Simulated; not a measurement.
Computed with an electronic-structure code on PBE0-D4/def2-TZVP structures; ΔE is electronic, products minus reactants. CCSD(T)/CBS is the MP2 limit (def2-TZVPP, def2-QZVPP) plus CCSD(T) − MP2 in def2-TZVPP, frozen cores. This one scheme is used for every species. Functionals use def2-TZVPP. Each species was taken in one conformer, which may not be the lowest.

Consider the hydrogenolysis of a B–C bond: `FBC1(F)C=N1` + H₂ → `BF` + `FC1C=N1`.

```json
{"species": "`FBC1(F)C=N1`", "BLYP-D4 energy (Eh)": "-356.77162"}
{"species": "H₂", "BLYP-D4 energy (Eh)": "-1.16977"}
{"species": "`BF`", "BLYP-D4 energy (Eh)": "-125.95837"}
{"species": "`FC1C=N1`", "BLYP-D4 energy (Eh)": "-231.98063"}
```

Question: Work out ΔE.

Answer: ΔE = (-125.95837) + (-231.98063) − (-356.77162) − (-1.16977) = 0.00239 Eh = +6.3 kJ/mol. CCSD(T)/CBS gives -2.8 kJ/mol.

Question: What do rigid-rotor, harmonic-oscillator terms from PBE0-D4/def2-TZVP frequencies (298.15 K, 1 bar) make of the CCSD(T)/CBS value? (Best estimate.)

Answer: The calculation gave: ΔZPE = +19.3 kJ/mol, ΔH = +12.2 kJ/mol, ΔS = 38 J/(mol·K), ΔG = +0.9 kJ/mol.

Largest T1 diagnostic among the species: 0.013.

From BLYP to BHLYP (50 % exact exchange), in def2-TZVPP and without D4, ΔE moves by −12.1 kJ/mol. In def2-TZVPP, CCSD(T) changes the Hartree–Fock value by +25.8 kJ/mol (the triples alone add +5.7 kJ/mol) and MP2 changes it by +29.4 kJ/mol. The D4 term adds +7.3 kJ/mol with B3LYP and +4.0 kJ/mol with PBE0; it sums over pairs of atoms, weighted by their polarisabilities, and B3LYP, whose exchange is more repulsive, gets the larger term.

B3LYP here is the variant with VWN-RPA as its local correlation; programs differ in this.

Wall times of runs on species here (2 to 8 atoms): BLYP-D4/def2-TZVPP single point (4 runs), 0.1 to 1.6 s each; CCSD(T)/def2-QZVPP single point (2 runs), 0.15 to 4.8 s each; CCSD(T)/def2-TZVPP single point (4 runs), 0.1 to 55 s each; PBE0-D4/def2-TZVP vibrational analysis (4 runs), 0.15 s to 1.9 min each. They ran on 2 threads of Arm Neoverse V1 or Intel Xeon 6975P-C (where recorded). Some hosts were shared, and the program was a development build.
